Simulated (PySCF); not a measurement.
Ground-state electric properties of a mixed set of molecules.

All values: CAM-B3LYP/def2-SVPD (PySCF) at GFN2-xTB geometries, gas phase, one conformer each. Core orbitals are frozen in the response; Δα² is half the sum of the squared differences of the principal polarisabilities.

(1) Rank by polarisability anisotropy Δα, highest first.
A. `[N:1]#[C:2][C@@H:3]1[CH2:4][C@H:5]([F:6])[CH2:7][C@@H:8]1[F:9]` with C2–C3–C4–C5 -164°, C3–C4–C5–F6 152°, C4–C5–C7–C8 -9°, C5–C7–C8–F9 102°
B. `[N:1]#[C:2][CH2:3][Si@H:4]([NH2:5])[NH:6][SiH3:7]` with C2–C3–Si4–N5 -56°, C3–Si4–N5–H -178° and 45°, C3–Si4–N6–Si7 -74°
C. `[CH3:1][NH:2][Si@@H:3]([C:4]#[N:5])[SiH2:6][NH2:7]` with C1–N2–Si3–C4 -77°, N2–Si3–Si6–N7 -79°, Si3–Si6–N7–H -45° and 177°
D. `[CH3:1][SiH2:2]/[C:3]([F:4])=[CH:5]/[C:6]([F:7])([F:8])[F:9]` with C1–Si2–C3–F4 64°
E. `[N:1]#[C:2][Si@H:3]([NH2:4])[NH:5][CH2:6][SiH3:7]` with C2–Si3–N4–H -63° and 75°, C2–Si3–N5–C6 -47°, Si3–N5–C6–Si7 152°

(2) Rank by mean static polarisability, highest first.
A. `N#C[C@@H]1C[C@H](F)C[C@@H]1F`
B. `C[SiH2]/C(F)=C/C(F)(F)F`
C. `N#C[Si@H](N)NC[SiH3]`
D. `N#CC[Si@H](N)N[SiH3]`

Answers

(1) B (4.94 Å³), D (4.36 Å³), A (3.41 Å³), E (3.15 Å³), C (1.67 Å³).

(2) C (13.97 Å³), D (13.69 Å³), B (11.71 Å³), A (10.50 Å³).

All values together:

```csv
SMILES,formula,μ (D),HOMO (eV),LUMO (eV),α (Å³),Δα (Å³),electrons,α per electron (Å³)
N#C[C@@H]1C[C@H](F)C[C@@H]1F,C6H7F2N,4.94,-10.84,0.69,10.50,3.41,68,0.154
N#CC[Si@H](N)N[SiH3],C2H9N3Si2,4.11,-9.00,0.70,13.69,4.94,70,0.196
N#C[Si@H](N)NC[SiH3],C2H9N3Si2,3.66,-8.56,0.47,13.97,3.15,70,0.200
CN[Si@@H](C#N)[SiH2]N,C2H9N3Si2,3.23,-8.65,0.17,14.08,1.67,70,0.201
C[SiH2]/C(F)=C/C(F)(F)F,C4H6F4Si,4.12,-9.77,-0.05,11.71,4.36,80,0.146
```

Conformers: `[N:1]#[C:2][C@@H:3]1[CH2:4][C@H:5]([F:6])[CH2:7][C@@H:8]1[F:9]` with C2–C3–C4–C5 -164°, C3–C4–C5–F6 152°, C4–C5–C7–C8 -9°, C5–C7–C8–F9 102°; `[N:1]#[C:2][CH2:3][Si@H:4]([NH2:5])[NH:6][SiH3:7]` with C2–C3–Si4–N5 -56°, C3–Si4–N5–H -178° and 45°, C3–Si4–N6–Si7 -74°; `[N:1]#[C:2][Si@H:3]([NH2:4])[NH:5][CH2:6][SiH3:7]` with C2–Si3–N4–H -63° and 75°, C2–Si3–N5–C6 -47°, Si3–N5–C6–Si7 152°; `[CH3:1][NH:2][Si@@H:3]([C:4]#[N:5])[SiH2:6][NH2:7]` with C1–N2–Si3–C4 -77°, N2–Si3–Si6–N7 -79°, Si3–Si6–N7–H -45° and 177°; `[CH3:1][SiH2:2]/[C:3]([F:4])=[CH:5]/[C:6]([F:7])([F:8])[F:9]` with C1–Si2–C3–F4 64°.

Run times: 5 timed runs behind this (TDDFT CAM-B3LYP/def2-SVPD; inputs of 15 to 16 atoms) took 75 s to 1.9 min of wall time each (median 1.7 min), on one thread of Arm Neoverse N1 or Arm Neoverse V1 (where recorded). Some hosts were shared with other jobs, which can slow a run.
